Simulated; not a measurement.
Relaxation of C3H9AlBrF (15 atoms, charge 0, multiplicity 1), to a largest force component of 0.03 eV/Å in at most 50 steps.

Theory: RKS PBE/def2-SVP.

```xyz
15
Properties=species:S:1:pos:R:3
Al 0.030 -0.757 -0.553
F 0.239 0.080 2.193
C 1.876 -0.250 -1.032
H 2.469 -1.192 -1.035
H 1.873 0.106 -2.088
C 2.550 0.801 -0.126
H 3.615 0.960 -0.403
H 2.047 1.791 -0.192
H 2.525 0.506 0.944
C -1.673 0.078 -1.040
H -2.536 -0.479 -0.624
H -1.721 1.125 -0.674
H -1.788 0.118 -2.145
Br -0.168 -2.863 0.565
H 0.163 -0.833 2.382
```

Problem. Where does it end, and by what steps?

Solution. The forces met the threshold. The force dipped under the threshold on the way, but the program's further checks kept it going. After 33 steps the energy has fallen by 0.442 eV; H15 moved furthest, 1.20 Å. Joined: Al1–F2 (2.88 → 2.03 Å).

| step | energy less start (eV) | largest force component (eV/Å) | accepted |
| --- | --- | --- | --- |
| 0 | 0.0000 | 0.552 | yes |
| 2 | -0.2742 | 0.569 | yes |
| 4 | -0.3802 | 0.369 | yes |
| 6 | -0.4084 | 0.184 | no |
| 8 | -0.4168 | 0.054 | yes |
| 10 | -0.4194 | 0.106 | yes |
| 12 | -0.4218 | 0.146 | yes |
| 14 | -0.4235 | 0.093 | yes |
| 16 | -0.4261 | 0.144 | yes |
| 18 | -0.4302 | 0.037 | yes |
| 20 | -0.4268 | 0.339 | no |
| 22 | -0.4336 | 0.022 | yes |
| 24 | -0.4350 | 0.191 | no |
| 26 | -0.4380 | 0.081 | yes |
| 28 | -0.4392 | 0.054 | yes |
| 30 | -0.4405 | 0.085 | yes |
| 32 | -0.4414 | 0.021 | yes |
| 33 | -0.4416 | 0.022 | yes |

```xyz
15
Properties=species:S:1:pos:R:3
Al 0.083 -0.687 -0.196
F -0.009 -0.768 1.828
C 1.971 -0.349 -0.642
H 2.599 -1.071 -0.074
H 2.105 -0.639 -1.710
C 2.467 1.093 -0.423
H 3.528 1.225 -0.727
H 1.874 1.831 -1.004
H 2.401 1.398 0.644
C -1.495 0.333 -0.749
H -2.416 -0.008 -0.234
H -1.375 1.420 -0.554
H -1.669 0.217 -1.841
Br -0.384 -3.044 0.150
H -0.180 -1.759 1.707
```

Time of the run: 2.2 min on 4 threads of Arm Neoverse N1 (shared host), peak memory 0.23 GiB.
